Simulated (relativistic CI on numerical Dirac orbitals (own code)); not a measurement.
Computed by Dirac-Coulomb-Breit CI, orbitals from a KLI potential per configuration, a model potential for QED, unscaled Slater integrals (own radial code, finite nucleus).

The strongest absorption lines from the ground level of an ion, among the configurations computed and to levels below about 6710 eV (vacuum wavelength in nm, gf): 0.24857 (0.00028), 0.31736 (0.00015), 0.56762 (1.6), 0.59137 (0.11).

Which ion is it?
A. Mt95+
B. No86+
C. Lv102+
D. No88+

D. No88+ has 14 electrons and the ground level 3s²3p² ³P0; the strongest line goes to 3s²3p3d ³D°1. The pattern of lines fixes the number of electrons, and along that sequence the line energies rise steadily with the charge (about as its square where n changes within one kind of shell, about linearly where n is kept but much faster in heavy ions where fine structure, which grows about as Z⁴, sets the gap, and irregularly where shells cross), which fixes Z. Configurations outside the model, such as inner-shell arrays, can give stronger lines. At this charge energies of transitions that change n are usually good to better than 1 %, and those within a shell (Δn = 0) to a few per cent.

LS names give the leading component of a level, which can be under half, so a name can repeat, a term be missing and a line seem to break the LS rules.

Run time: the calculation behind this needed 0.51 s (wall time) on one thread (processor not recorded).
